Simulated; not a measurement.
cis-Mn(CN)2(en)2 (C₆H₁₆MnN₆). The state is a doublet with charge 0. Geometry PBE-D4/def2-SVP, basis def2-TZVP.

```tsv
atom	x (Å)	y (Å)	z (Å)
C1	-0.1463	1.5844	1.8154
C2	2.1334	1.1216	0.1352
C3	-2.5017	0.8686	-0.1291
C4	-1.8054	1.5242	-1.3157
C5	1.2707	-2.2528	0.7905
C6	1.7446	-1.8996	-0.6144
Mn7	0.3467	0.4722	0.3404
N8	-0.6914	2.2390	2.6464
N9	3.2871	1.2961	-0.0983
N10	-1.6500	-0.2408	0.3717
N11	-0.4594	1.9284	-0.8727
N12	1.1456	-0.9940	1.5463
N13	0.8048	-0.9099	-1.2011
H14	-1.8654	-1.1124	-0.1433
H15	-1.8990	-0.4171	1.3557
H16	-3.5271	0.5368	-0.4063
H17	-2.5809	1.6034	0.6991
H18	-1.6975	0.7958	-2.1501
H19	-2.4176	2.3716	-1.7004
H20	-0.5079	2.7489	-0.2479
H21	0.1488	2.1962	-1.6581
H22	2.0751	-0.6145	1.7867
H23	0.6430	-1.1181	2.4355
H24	1.9691	-2.9829	1.2595
H25	0.2708	-2.7396	0.7491
H26	2.7322	-1.3968	-0.5506
H27	1.8539	-2.8155	-1.2367
H28	0.0206	-1.3995	-1.6665
H29	1.3031	-0.3937	-1.9404
```

```json
{"run": "A", "HOMO (eV)": "-2.94", "LUMO (eV)": "-1.68"}
{"run": "B", "HOMO (eV)": "-2.78", "LUMO (eV)": "-2.29"}
{"run": "C", "HOMO (eV)": "-2.69", "LUMO (eV)": "-2.13"}
{"run": "D", "HOMO (eV)": "-4.39", "LUMO (eV)": "-0.55"}
```

Single mean-field runs in def2-TZVP are fitted with def2-universal-jkfit. Another isomer (doublet) lies 0.46 eV lower at PBE0-D4/def2-TZVP; other spin states weren't run for this one.

HOMO and LUMO are taken over both spins.

Question: The runs used PBE, PBE0, r2SCAN, revPBE. Estimate which is which.

Answer: A r2SCAN (0 % exact exchange); B PBE (0 % exact exchange); C revPBE (0 % exact exchange); D PBE0 (25 % exact exchange). Exact exchange lowers occupied and raises empty levels; among semilocal functionals meta-GGAs tend to open the gap a little, and such runs are hard to tell apart. The gap grows from 0.50 eV (PBE) to 3.84 eV (PBE0).

Time and hardware: 4 timed runs behind this (inputs of 29 atoms) needed 4.6 to 7.5 s of wall time each, on one NVIDIA H100 GPU, with 2 threads of AMD EPYC 7R13. For example: PBE-D4/def2-TZVP single point, 4.8 s; PBE0-D4/def2-TZVP single point, 7.5 s. Launch command: `dft run in.yaml --threads 2 --pin off --events-out ev --progress --plain --max-ram 22528MiB --backend cuda --devices 0, --max-vram 18GiB`. Each time covers all that its run computed. The hosts and some GPUs were shared, and the program was a development build.
